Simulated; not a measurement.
Results of a calculation; reference values are marked as such.
The ytterbium ion Yb+, configuration [Kr] 4d10 4f14 5s1 5p6 6s1 6p1 (not the ground configuration). Code: a radial shooting solver on a logarithmic mesh with Libxc functionals. Model: scalar-relativistic Kohn-Sham, r2SCAN, spin-polarised, spherical densities, finite nucleus; open shells are filled with parallel spins first (spin-orbit coupling, left out, can overturn this in heavy ions); meta-GGA in the generalised Kohn-Sham scheme; Fermi nuclear charge, rms radius 5.3108 fm.

Local quantities along the radius. ELF = 1/(1 + alpha^2) is the electron localisation function; alpha = (tau - tau_W)/tau_unif compares the Pauli kinetic energy density with that of the uniform gas (summed over spins). tau is taken from the large components.

```
   r/bohr * ELF (the largest magnitude, 0.999, reaches the edge; | marks zero)
 0.001835 |                                                      *
 0.002487 |                                                      *
 0.003398 |                                                      *
 0.004642 |                                                      *
 0.006342 |                                                      *
 0.008664 |                                                     *
  0.01184 |                                                   *
  0.01617 |                                           *
  0.02192 |                         *
  0.02994 |                 *
   0.0409 |                            *
  0.05588 |                                        *
  0.07634 |                                  *
   0.1043 |                  *
   0.1425 |                             *
   0.1931 |                                       *
   0.2638 |                    *
   0.3604 |                    *
   0.4923 |                                      *
   0.6726 |                             *
   0.9189 |                 *
    1.255 |                         *
    1.701 |                      *
    2.324 |     *
    3.175 |                          *
    4.338 |                                      *
    5.926 |                   *
    8.096 |*
    11.06 *
```

On this mesh the ELF has minima near r = 0.030, 0.10, 0.31, 0.92, 2.3 bohr, which separate the shells, and maxima near 0.056 (0.74), 0.19 (0.73), 0.49 (0.71), 1.5 (0.50), 4.3 (0.72).

Time and hardware: the run behind this needed 0.27 s of wall time on one thread of Arm Neoverse V2. The host was shared with other jobs.
